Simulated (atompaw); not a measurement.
**Pseudopotential generation for americium (Am): PAW (atompaw), PBE, scalar-relativistic.**

* Element: Am
* Generator: atompaw 4.2.0.5
* Type: PAW
* Functional: PBE
* Relativity: scalar-relativistic
* Frozen core: [Xe] 4f14 5d10 5f7
* Valence charge: 10
* Reference configuration: 6s2 6p6 6d0 7s2 7p0
* Partial waves: 6s (bound): rc 1.50 bohr; 7s (bound): rc 3.00 bohr; 6p (bound): rc 2.85 bohr; 7p (bound, empty): rc 3.00 bohr; 6d (bound, empty): rc 3.00 bohr; 6d channel at 1.4 Ry: rc 3.00 bohr
* Local potential: troulliermartins scheme with l = 3 at -0.5 Ry, radius 2.85 bohr
* Core correction: smooth core density matched at 2.10 bohr
* Augmentation charge: sinc compensation charge, radius 1.58 bohr; PAW radius 3.00 bohr; waves and projectors: custom polynom2 7 10 vanderbiltortho

Does the generator finish with these settings?

Yes, a potential is produced.

Estimate the cutoffs (Ry, on a coarse ladder) from which the occupation-weighted sum of valence levels, in a spherical-Bessel basis at the reference potential, stays within 10 and 1 mRy of its value at 400 Ry.

25 Ry and 50 Ry.

Does the potential have ghost states?

Ghost states, extra bound levels that the all-electron valence spectrum of the same l lacks: s at -13.9 eV, p at -9.1 eV, f at -1.92 eV. A true bound ghost makes a file unfit for plane-wave use.

Is the overlap operator S = 1 + Σ q|β⟩⟨β| positive definite (Bessel basis up to 400 Ry)?

Yes: its lowest eigenvalue is 0.26 (s channel).

The atompaw run behind this needed 37 s (wall time) on one thread (processor not recorded).
